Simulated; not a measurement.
A structure relaxed at B3LYP-D4/def2-TZVP, charge 0, singlet:

```xyz
5

Ag    0.0517   -0.2483   -0.0565
C    -1.0473   -0.1837    1.6556
O    -1.6548   -0.1329    2.6004
S     1.3033   -0.3824   -2.0003
H     1.3471    0.9474   -2.1992
```

(1) Give its formula, name or SMILES.

(2) Summarise the bond lengths by kind (pairs closer than 1.2 times the sum of covalent radii, bridged metal pairs left out).

Answers

(1) Ag(CO)(SH) (CHAgOS).

(2) 1 × Ag–C 2.04 Å; 1 × C–O 1.12 Å; 1 × Ag–S 2.32 Å; 1 × H–S 1.35 Å. The metal has 2 neighbours: C 2.04 Å, S 2.32 Å.

In the def2 sets Ag takes a core potential; there is no spin–orbit coupling.

The B3LYP-D4/def2-TZVP relaxation behind this (5 atoms in its input) needed 12 s (wall time) on 4 threads of Arm Neoverse V2. The host was shared with other jobs. The program was a development build.
